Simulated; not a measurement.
`B[SiH2][SiH2][SiH2]Cl` + `N[SiH2]F` → `F[SiH2]N[SiH2]Cl` + `B[SiH2][SiH3]`  (cleavage of the Si–Si bond)

Program: an electronic-structure code. Geometries: PBE0-D4/def2-TZVP. ΔE: electronic, gas phase. CCSD(T)/CBS adds triple-zeta CCSD(T) − MP2 to the extrapolated MP2 energy (def2 sets, frozen cores). DFT in def2-TZVPP. B3LYP here is the variant with VWN-RPA as its local correlation; programs differ in this. One conformer a species, not always the lowest. Close contacts that the SMILES don't draw, and that count in the energies: Cl···B 2.10 Å in `B[SiH2][SiH2][SiH2]Cl`.

```csv
species,B3LYP energy (Eh)
`B[SiH2][SiH2][SiH2]Cl`,-1358.48375
`N[SiH2]F`,-446.69705
`F[SiH2]N[SiH2]Cl`,-1197.12813
`B[SiH2][SiH3]`,-608.07480
```

Task: Work out ΔE.

Result: ΔE = (-1197.12813) + (-608.07480) − (-1358.48375) − (-446.69705) = -0.02213 Eh = -58.1 kJ/mol. CCSD(T)/CBS gives -44.3 kJ/mol.

Largest T1 diagnostic among the species: 0.014.

In def2-TZVPP, CCSD(T) changes the Hartree–Fock value by +65.6 kJ/mol (the triples alone add +10.5 kJ/mol) and MP2 changes it by +67.7 kJ/mol. From BLYP to BHLYP (50 % exact exchange), in def2-TZVPP and without D4, ΔE moves by −16.1 kJ/mol.

Wall times of runs on species here (7 to 13 atoms): PBE0-D4/def2-TZVPP single point (4 runs), 1.8 to 6.5 s each; PBE0-D4/def2-TZVP vibrational analysis (4 runs), 43 s to 4.8 min each. They ran on 2 to 4 threads of Arm Neoverse V1 or Intel Xeon Platinum 8259CL (where recorded). Some hosts were shared, and the program was a development build.
